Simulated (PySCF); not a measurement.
Indirect couplings

Geometry:
```csv
atom,x (Å),y (Å),z (Å)
C1,-0.424,1.208,0.230
N2,-0.038,-0.155,-0.025
C3,-1.143,-1.077,0.001
Ga4,1.684,-0.668,-0.343
H5,-1.153,1.577,-0.519
H6,-0.901,1.323,1.223
H7,0.450,1.876,0.201
H8,-1.909,-0.825,-0.760
H9,-1.658,-1.077,0.983
H10,-0.803,-2.105,-0.196
H11,1.908,-2.194,-0.596
H12,2.753,0.473,-0.331
```

Indirect spin–spin couplings were computed at B3LYP/pcJ-1 (pcSseg-1 on Ga) (spin–dipole term only in couplings to heteroatoms) (PySCF 2.14) on a PBE0-D3(BJ)/def2-SVP structure, for the isolated molecule, without vibrational or relativistic corrections. Couplings are averaged over pairs made equivalent by symmetry, fast rotation or ring inversion, so a value needn't be that of the named pair in this geometry, while other rotamers aren't included; one pair stands for each set, and the list holds those of at least 0.8 Hz over up to four bonds.

Isotopes: ¹³C, ¹H, ¹⁵N.

```json
{"pair": "C1, N2", "bonds": "1", "J (Hz)": "-8.0"}
{"pair": "C1, H5", "bonds": "1", "J (Hz)": "139.0"}
{"pair": "N2, H11", "bonds": "2", "J (Hz)": "-11.9"}
{"pair": "H5, H6", "bonds": "2", "J (Hz)": "-12.8"}
{"pair": "H11, H12", "bonds": "2", "J (Hz)": "65.2"}
{"pair": "C1, H8", "bonds": "3", "J (Hz)": "?"}
{"pair": "C1, H11", "bonds": "3", "J (Hz)": "?"}
```

**Question.** Estimate the withheld couplings, with signs.

**Answer.** 
- ³J(C1,H8) = 6.2 Hz (mean over equivalent pairs that range from 2.7 to 13.2 Hz in this conformer)
- ³J(C1,H11) = 3.1 Hz (mean over equivalent pairs that range from 0.8 to 5.4 Hz in this conformer)

Relativistic effects of the heavier atoms present are left out.

Timing: the PySCF run behind this (12 atoms in its input) took 1.7 min on one thread (processor not recorded).
